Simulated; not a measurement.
Task: Ionisation of neutral bohrium, [Rn] 5f14 6d5 7s2, to [Rn] 5f14 6d4 7s2 as the strength of local exchange is varied. Calculated with a radial shooting solver on a logarithmic mesh with Libxc functionals: scalar-relativistic Kohn-Sham, Slater X-alpha exchange (alpha = 2/3 is LDA exchange), no correlation, spin-polarised, spherical densities, point nucleus; open shells are filled with parallel spins first (spin-orbit coupling, left out, can overturn this in heavy ions).

alpha  E(Bh) (hartree)  exchange (hartree)  IE (eV)  -e of the level emptied (eV)  <r> of it (bohr)
0.625      -41499.9741           -557.4051    8.129                    4.096 (6d)             2.231
0.667      -41537.8909           -595.4377    8.667                    4.565 (6d)             2.200
0.696      -41564.0930           -621.7403    9.047                    4.899 (6d)             2.180
0.731      -41595.7395           -653.5305    9.514                    5.313 (6d)             2.156
0.871      -41722.5799           -781.1908   11.481                    7.079 (6d)             2.070
0.906      -41754.3536           -813.2306   11.997                    7.548 (6d)             2.050
?          -41667.2637           -725.4692   10.605                    6.288 (6d)             2.106

Which alpha was used in the last row?

Result: alpha = 0.81. NIST Atomic Spectra Database: 7.7 +/- 0.5 eV (semi-empirical). The central value is not met in this range of alpha. Open shells are spherical and high-spin; term and fine-structure splittings are not resolved. Spin-orbit splitting is averaged out at the scalar-relativistic level.

Time and hardware: 14 timed runs behind this needed 0.57 to 0.71 s of wall time each (median 0.58 s), on one thread (processor not recorded).
